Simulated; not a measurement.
Geometry optimisation, DFT PBE, scalar-relativistic, plane waves, PAW.

input.yaml

```yaml
crystal:
  lattice:
    - [4.58, 0.0, 0.0]
    - [3.435, 5.949595, 0.0]
    - [0.0, 0.0, 17.382645]
  atoms:
    - { symbol: Be, position: [-0.16666665, 0.2222222, 0.05752864] }
    - { symbol: Be, position: [0.33333335, 0.2222222, 0.05752864] }
    - { symbol: Be, position: [-0.16666663, 0.55555551, 0.05752864] }
    - { symbol: Be, position: [0.33333337, 0.55555551, 0.05752864] }
    - { symbol: Be, position: [-0.16666661, 0.88888882, 0.05752864] }
    - { symbol: Be, position: [0.33333339, 0.88888882, 0.05752864] }
    - { symbol: Be, position: [0.0, 0.0, 0.1607474] }
    - { symbol: Be, position: [0.5, 0.0, 0.1607474] }
    - { symbol: Be, position: [2.0e-08, 0.33333331, 0.1607474] }
    - { symbol: Be, position: [0.50000002, 0.33333331, 0.1607474] }
    - { symbol: Be, position: [4.0e-08, 0.66666661, 0.1607474] }
    - { symbol: Be, position: [0.50000004, 0.66666661, 0.1607474] }
    - { symbol: Be, position: [-0.16666665, 0.2222222, 0.26396616] }
    - { symbol: Be, position: [0.33333335, 0.2222222, 0.26396616] }
    - { symbol: Be, position: [-0.16666663, 0.55555551, 0.26396616] }
    - { symbol: Be, position: [0.33333337, 0.55555551, 0.26396616] }
    - { symbol: Be, position: [-0.16666661, 0.88888882, 0.26396616] }
    - { symbol: Be, position: [0.33333339, 0.88888882, 0.26396616] }
    - { symbol: Be, position: [0.0, 0.0, 0.36718491] }
    - { symbol: Be, position: [0.5, 0.0, 0.36718491] }
    - { symbol: Be, position: [2.0e-08, 0.33333331, 0.36718491] }
    - { symbol: Be, position: [0.50000002, 0.33333331, 0.36718491] }
    - { symbol: Be, position: [4.0e-08, 0.66666661, 0.36718491] }
    - { symbol: Be, position: [0.50000004, 0.66666661, 0.36718491] }
    - { symbol: C, position: [0.66666671, 0.77777772, 0.43391814] }
    - { symbol: H, position: [0.44352527, 0.87592319, 0.46843533] }
    - { symbol: H, position: [0.88980816, 0.67963224, 0.46843533] }
basis:
  ecutwfc: 420.0
kpoints:
  mp_grid: { grid: [4, 3, 1] }
hamiltonian:
  xc: pbe
scf:
  occupations: { method: gaussian, width: 0.15 }
  lower_state_search: "off"
relax:
  f_tol: 0.03
  max_steps: 60
  adjacent_minimum: "off"
  constraints: [{ sites: [0, 1, 2, 3, 4, 5] }]
```

Run as:

```bash
$ dft run input.yaml --threads 1 --pin off --max-ram 3072MiB --backend cpu --events-out ev --progress --plain --runs-dir out
```

**Question.** Where does it end, and by what steps?

**Answer.** The run converged. Limits of this set-up: coarse k mesh, thin slab, slab without dipole correction. After 6 steps the energy has fallen by 0.455 eV; H26 moved furthest, 0.57 Å.

| step | energy less start (eV) | largest force component (eV/Å) | accepted |
| --- | --- | --- | --- |
| 0 | 0.0000 | 0.940 | yes |
| 1 | -0.3292 | 0.396 | yes |
| 2 | -0.4328 | 0.165 | yes |
| 3 | -0.4510 | 0.070 | yes |
| 4 | -0.4541 | 0.044 | yes |
| 5 | -0.4550 | 0.036 | yes |
| 6 | -0.4554 | 0.019 | yes |

```xyz
27
Lattice="4.5800 0.0000 0.0000 3.4350 5.9496 0.0000 0.0000 0.0000 17.3826" Properties=species:S:1:pos:R:3
Be 0.000 1.322 1.000
Be 2.290 1.322 1.000
Be 1.145 3.305 1.000
Be 3.435 3.305 1.000
Be 2.290 5.289 1.000
Be 4.580 5.289 1.000
Be 0.004 -0.002 2.831
Be 2.293 0.002 2.829
Be 1.139 1.981 2.821
Be 3.430 1.985 2.809
Be 2.297 3.951 2.838
Be 4.584 3.955 2.843
Be -0.025 1.357 4.585
Be 2.308 1.304 4.637
Be 1.170 3.326 4.656
Be 3.460 3.339 4.683
Be 2.271 5.282 4.598
Be 4.596 5.302 4.642
Be -0.014 0.074 6.347
Be 2.296 -0.002 6.534
Be 1.121 1.912 6.419
Be 3.435 1.977 6.434
Be 2.287 3.990 6.505
Be 4.617 3.966 6.545
C 5.797 4.607 7.785
H 5.374 5.195 8.604
H 6.573 3.987 8.282
```

Run time: 74 s on 1 thread of Arm Neoverse V1, with other jobs on the host, peak memory 0.59 GiB.
